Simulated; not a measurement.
Family: metal phthalocyanines. Isolated molecules, 0 K electronic values unless said otherwise. Each species was relaxed from one start; no search for lower structures was made at this level. Multiplicities of some members were assumed. In the def2 sets, heavy atoms carry core potentials.

The dipole moment from two functionals at the same geometries (PBE-D3(BJ)/def2-SVP), both: PBE-D3(BJ)/def2-SVP and PBE0-D3(BJ)/def2-SVP.

```csv
species,PBE-D3(BJ)/def2-SVP (D),PBE0-D3(BJ)/def2-SVP (D)
"Cu, multiplicity 2",0.00,0.00
"Zn, multiplicity 1 (Zn phthalocyanine)",0.00,0.00
"Cr, multiplicity 5",0.00,0.00
"Pd, multiplicity 1 (Pd phthalocyanine)",0.00,0.00
"Pt, multiplicity 1 (Pt phthalocyanine)",0.00,0.00
"vanadyl, multiplicity 2 (vanadyl phthalocyanine)",2.17,2.40
"chloroaluminium, multiplicity 1 (chloroaluminium phthalocyanine)",2.95,3.17
"chlorogallium, multiplicity 1",2.98,3.18
"tin(II), multiplicity 1",0.41,0.46
"F16, Zn (hexadecafluoro Zn phthalocyanine)",0.00,0.00
```

Over these rows, drawn at random from the members with no instability flagged (it was tested for open shells, ions and some series alone), PBE minus PBE0-D3(BJ): mean -0.07 D, from -0.23 D to 0.00 D.
